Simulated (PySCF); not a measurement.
Calculation: B3LYP-D3(BJ)/def2-TZVP // B3LYP-D3(BJ)/def2-SVP (PySCF 2.14.0). Gas-phase values, no solvent. One relaxed conformer stands for a flexible species; it need not be the lowest. B3LYP has the VWN-RPA correlation part, as in Gaussian. Excitations are Tamm–Dancoff values on a coarser integration grid. The basis has no diffuse functions, so Rydberg states are missing or too high.

Reference species (SMILES): `CO[SiH2]C[SiH2]CC#N` (neutral, multiplicity 1).

The S1–T1 gap (TDA) is 0.57 eV, the LUMO is -0.33 eV and the T1 excitation (TDA) is 6.17 eV. The S1 excitation (TDA) is 6.74 eV.

Changed species: `C(#N)C[SiH2]OC` (n = 1; the reference has n = 2).

### Question
Give the shifts of the S1–T1 gap (TDA), LUMO, T1 excitation (TDA) and S1 excitation (TDA).

### Answer
the S1–T1 gap (TDA) increases by 0.22 eV, to 0.79 eV; the LUMO rises by 0.12 eV, to -0.21 eV; the T1 excitation (TDA) rises by 0.02 eV, to 6.19 eV; the S1 excitation (TDA) increases by 0.24 eV, to 6.98 eV.
